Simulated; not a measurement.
Values are calculated unless marked as measured or tabulated.
All-electron atom: the lawrencium ion Lr29+ in [Xe] 4f14 5d6. Level of theory: Dirac Kohn-Sham, relativistic LDA (MacDonald-Vosko exchange, VWN5 correlation), spin-unpolarised, spherical densities, finite nucleus; open shells fill j = l - 1/2 first; Fermi nuclear charge, rms radius 5.95 fm (estimated from 0.836 A^(1/3) + 0.57 fm) (a radial shooting solver on a logarithmic mesh with Libxc functionals).

Normalised radial functions P(r) = r R(r) (large component), r in bohr:

r	4f7/2	5p3/2
0.001598	0.0000	0.0123
0.002081	0.0000	0.0196
0.002709	0.0000	0.0309
0.003528	0.0000	0.0482
0.004593	0.0000	0.0743
0.005981	0.0001	0.1125
0.007788	0.0003	0.1662
0.01014	0.0007	0.2378
0.01321	0.0018	0.3258
0.01706	0.0044	0.4171
0.02221	0.0111	0.4934
0.02892	0.0268	0.5087
0.03766	0.0621	0.4063
0.04904	0.1363	0.1438
0.06386	0.2800	-0.2494
0.08315	0.5296	-0.6115
0.1083	0.9059	-0.6655
0.141	1.3718	-0.2127
0.1836	1.7943	0.5547
0.239	1.9723	0.9826
0.3113	1.7686	0.4891
0.4021	1.2645	-0.6482
0.5236	0.6704	-1.5272
0.6817	0.2461	-1.4288
0.8877	0.0563	-0.7315
1.156	0.0069	-0.1994
1.505	0.0004	-0.0255
1.96	0.0000	-0.0013

4f7/2: eigenvalue -1438.5 eV, 0 radial nodes, <r> = 0.288 bohr, 90 % of the charge inside 0.438 bohr. 5p3/2: eigenvalue -1025.5 eV, 3 radial nodes at r = 0.0544, 0.152, 0.350 bohr, <r> = 0.589 bohr, 90 % of the charge inside 0.826 bohr.

Cost: the calculation behind this took 0.14 s of wall time on one thread (processor not recorded).
